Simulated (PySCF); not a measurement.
C3H11AlO2Si, SMILES C[SiH2]C[CH2][Al]([OH])[OH] (GFN2-xTB optimised geometry):

```
18

Si    -0.905    -0.189     0.000
C      0.994    -0.189     0.000
C     -1.559    -1.093     1.545
C     -1.115    -0.423     2.846
Al    -1.796    -1.353     4.495
O     -2.697    -2.719     4.305
O     -1.394    -0.680     5.944
H     -1.396    -0.871    -1.207
H     -1.391     1.199     0.000
H      1.396     0.368     0.842
H      1.383     0.266    -0.906
H      1.392    -1.199     0.055
H     -2.649    -1.131     1.510
H     -1.224    -2.132     1.540
H     -0.024    -0.381     2.895
H     -1.445     0.619     2.864
H     -3.208    -3.502     4.168
H     -1.186    -0.319     6.793
```

Calculation: PBE0/def2-SVP (PySCF).

Question: What are the frontier orbital energies and the dipole moment?

Answer: HOMO-2 -8.57 eV, HOMO-1 -8.43 eV, HOMO -6.79 eV, LUMO 0.34 eV, LUMO+1 0.98 eV; dipole moment 1.86 D.

On the same geometry PBE/def2-SVP run with PySCF gives HOMO-2 -6.85 eV, HOMO-1 -6.64 eV, HOMO -5.57 eV, LUMO -0.51 eV, LUMO+1 0.17 eV; dipole moment 1.88 D.

Meta-Löwdin charges at PBE0/def2-SVP: Si1 0.62, C2 -0.55, C3 -0.39, C4 -0.47, Al5 1.06, O6 -0.74, O7 -0.74, H8 -0.12, H9 -0.12, H10 0.11, H11 0.12, H12 0.11, H13 0.10, H14 0.10, H15 0.10, H16 0.10, H17 0.35, H18 0.35.
